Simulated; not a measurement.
Results of a calculation; reference values are marked as such.
Species: No101+. Configuration: 1s1. Code: a radial shooting solver on a logarithmic mesh with Libxc functionals. Model: scalar-relativistic Kohn-Sham, exchange-only LDA, spin-polarised, spherical densities, point nucleus; open shells are filled with parallel spins first (spin-orbit coupling, left out, can overturn this in heavy ions).

Normalised radial functions P(r) = r R(r), r in bohr:

r           1s up
0.0006575  3.1971
0.0007593  3.4834
0.0008839  3.8067
0.001021   4.1327
0.001179   4.4769
0.001362   4.8377
0.001572   5.2124
0.001816   5.5976
0.002097   5.9881
0.002422   6.3775
0.00282    6.7781
0.003256   7.1370
0.003761   7.4633
0.004343   7.7426
0.005016   7.9589
0.005793   8.0948
0.00669    8.1328
0.007726   8.0561
0.008995   7.8353
0.01039    7.4844
0.012      6.9937
0.01385    6.3715
0.016      5.6369
0.01848    4.8211
0.02134    3.9653
0.02465    3.1174
0.02869    2.2850
0.03314    1.5998
0.03827    1.0442
0.0442     0.6286

1s up: eigenvalue -168787 eV, 0 radial nodes, <r> = 0.0115 bohr, 90 % of the charge inside 0.0215 bohr.

The calculation behind this took 0.03 s (wall time) on one thread (processor not recorded).
